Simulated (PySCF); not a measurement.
C₃H₁₁Si₃, charge +1, singlet, geometry from GFN2-xTB (a state made from the parent by changing its charge); PySCF with CISD/STO-3G.

Here is a job for PySCF.
```python
from pyscf import gto, scf, ci

mol = gto.M(
    atom='''
C     1.62216522   -0.45922490   -0.84338670
Si    0.38337537   -1.73916323   -0.31350314
C    -1.39476091   -1.20510418   -0.39493616
Si   -1.70957620    0.42269355    0.65805185
C    -0.40501302    1.68179612    0.07252196
Si    1.43455159    1.20002109    0.19069345
H     1.48411146   -0.19569501   -1.89219992
H     2.65054294   -0.80756342   -0.74599574
H     0.78599762   -2.98280475    0.32664587
H    -1.68606132   -0.97946169   -1.42097005
H    -2.07939048   -1.97695212   -0.04291549
H    -1.48520936    0.03871938    2.05370406
H    -3.08123531    0.84201252    0.38307377
H    -0.62797222    1.96414769   -0.95780627
H    -0.54359001    2.59192526    0.65401293
H     1.80297095    0.85166124    1.56493299
H     2.32857740    2.17948881   -0.42106704
''',
    basis='sto-3g',
    charge=1,
    verbose=4,
)

mf = scf.RHF(mol)
mf.kernel()

myci = ci.CISD(mf)
myci.kernel()
print('E(CISD) = %.10f' % myci.e_tot)
```

Output, abridged:

```
PySCF version 2.14.0

[INPUT] verbose = 4
[INPUT] num. atoms = 17
[INPUT] num. electrons = 70
[INPUT] charge = 1
[INPUT] spin (= nelec alpha-beta = 2S) = 0
[INPUT] symmetry False subgroup None
[INPUT] Mole.unit = angstrom
[INPUT] Symbol           X                Y                Z      unit          X                Y                Z       unit  Magmom
[INPUT]  1 C      1.622165220000  -0.459224900000  -0.843386700000 AA    3.065447994595  -0.867809290581  -1.593769880101 Bohr   0.0
[INPUT]  2 Si     0.383375370000  -1.739163230000  -0.313503140000 AA    0.724474452204  -3.286542190614  -0.592435073791 Bohr   0.0
[INPUT]  3 C     -1.394760910000  -1.205104180000  -0.394936160000 AA   -2.635716129149  -2.277316851769  -0.746321179087 Bohr   0.0
[INPUT]  4 Si    -1.709576200000   0.422693550000   0.658051850000 AA   -3.230630807075   0.798775044120   1.243537772263 Bohr   0.0
[INPUT]  5 C     -0.405013020000   1.681796120000   0.072521960000 AA   -0.765363684683   3.178134064156   0.137046642417 Bohr   0.0
[INPUT]  6 Si     1.434551590000   1.200021090000   0.190693450000 AA    2.710909616659   2.267711203802   0.360358394248 Bohr   0.0
[INPUT]  7 H      1.484111460000  -0.195695010000  -1.892199920000 AA    2.804564197728  -0.369809972844  -3.575739621724 Bohr   0.0
[INPUT]  8 H      2.650542940000  -0.807563420000  -0.745995740000 AA    5.008800237999  -1.526073692017  -1.409727638692 Bohr   0.0
[INPUT]  9 H      0.785997620000  -2.982804750000   0.326645870000 AA    1.485320236360  -5.636684060552   0.617271234020 Bohr   0.0
[INPUT] 10 H     -1.686061320000  -0.979461690000  -1.420970050000 AA   -3.186194124023  -1.850914343604  -2.685244225710 Bohr   0.0
[INPUT] 11 H     -2.079390480000  -1.976952120000  -0.042915490000 AA   -3.929478513228  -3.735898068178  -0.081098522602 Bohr   0.0
[INPUT] 12 H     -1.485209360000   0.038719380000   2.053704060000 AA   -2.806638928041   0.073169023913   3.880938214307 Bohr   0.0
[INPUT] 13 H     -3.081235310000   0.842012520000   0.383073770000 AA   -5.822690861239   1.591173056255   0.723904510805 Bohr   0.0
[INPUT] 14 H     -0.627972220000   1.964147690000  -0.957806270000 AA   -1.186695509635   3.711701202297  -1.809991530691 Bohr   0.0
[INPUT] 15 H     -0.543590010000   2.591925260000   0.654012930000 AA   -1.027236242950   4.898028876742   1.235905319624 Bohr   0.0
[INPUT] 16 H      1.802970950000   0.851661240000   1.564932990000 AA    3.407121306047   1.609406494507   2.957294754397 Bohr   0.0
[INPUT] 17 H      2.328577400000   2.179488810000  -0.421067040000 AA    4.400373545852   4.118636942454  -0.795701385681 Bohr   0.0

nuclear repulsion = 432.201556883502
number of shells = 35
number of NR pGTOs = 159
number of NR cGTOs = 53
basis = sto-3g
ecp = {}

******** <class 'pyscf.scf.hf.RHF'> ********
method = RHF
initial guess = minao
damping factor = 0
level_shift factor = 0
DIIS = <class 'pyscf.scf.diis.CDIIS'>
diis_start_cycle = 1
diis_space = 8
diis_damp = 0
SCF conv_tol = 1e-09
SCF conv_tol_grad = None
SCF max_cycles = 50
direct_scf = True
direct_scf_tol = 1e-13
Set gradient conv threshold to 3.16228e-05
Initial guess from minao.
init E= -975.43880008077
  HOMO = -0.318511002232257  LUMO = 0.0230481222174681  gap/eV = 9.29430
cycle= 1 E= -975.303191587867  delta_E= 0.136  |g|= 0.29  |ddm|= 4.65
  HOMO = -0.491110210061364  LUMO = -0.0913907687520557  gap/eV = 10.87692
cycle= 2 E= -975.343801506547  delta_E= -0.0406  |g|= 0.0742  |ddm|=  0.6
  HOMO = -0.516085628723295  LUMO = -0.0538601817151634  gap/eV = 12.57780
cycle= 3 E= -975.346685010665  delta_E= -0.00288  |g|= 0.0248  |ddm|= 0.153
  HOMO = -0.511650374851915  LUMO = -0.0506519007424078  gap/eV = 12.54441
cycle= 4 E= -975.34701291227  delta_E= -0.000328  |g|= 0.00468  |ddm|= 0.054
  HOMO = -0.512304706237637  LUMO = -0.0523005330945072  gap/eV = 12.51735
cycle= 5 E= -975.347034256595  delta_E= -2.13e-05  |g|= 0.00164  |ddm|= 0.0125
  HOMO = -0.512289192388227  LUMO = -0.0518343521571257  gap/eV = 12.52961
cycle= 6 E= -975.347037624639  delta_E= -3.37e-06  |g|= 0.000228  |ddm|= 0.00656
  HOMO = -0.512247703675874  LUMO = -0.0517984081651395  gap/eV = 12.52946
cycle= 7 E= -975.347037685523  delta_E= -6.09e-08  |g|= 5.46e-05  |ddm|= 0.000852
  HOMO = -0.512259202869255  LUMO = -0.0518020267417363  gap/eV = 12.52968
cycle= 8 E= -975.347037688371  delta_E= -2.85e-09  |g|= 1.95e-05  |ddm|= 0.000156
  HOMO = -0.512256102307296  LUMO = -0.0518045053658588  gap/eV = 12.52953
cycle= 9 E= -975.347037688803  delta_E= -4.31e-10  |g|= 5.6e-06  |ddm|= 6.01e-05
  HOMO = -0.512255794410355  LUMO = -0.0518046244402891  gap/eV = 12.52951
Extra cycle  E= -975.347037688839  delta_E= -3.68e-11  |g|= 2.71e-06  |ddm|= 1.28e-05
converged SCF energy = -975.347037688839

******** <class 'pyscf.ci.cisd.RCISD'> ********
CISD nocc = 35, nmo = 53
max_cycle = 50
direct = 0
conv_tol = 1e-09
max_cycle = 50
max_space = 12
lindep = 0
nroots = 1
Init t2, MP2 energy = -0.289887424897186
RCISD converged
E(RCISD) = -975.6634065142777  E_corr = -0.3163688254383543
E(CISD) = -975.6634065143
```
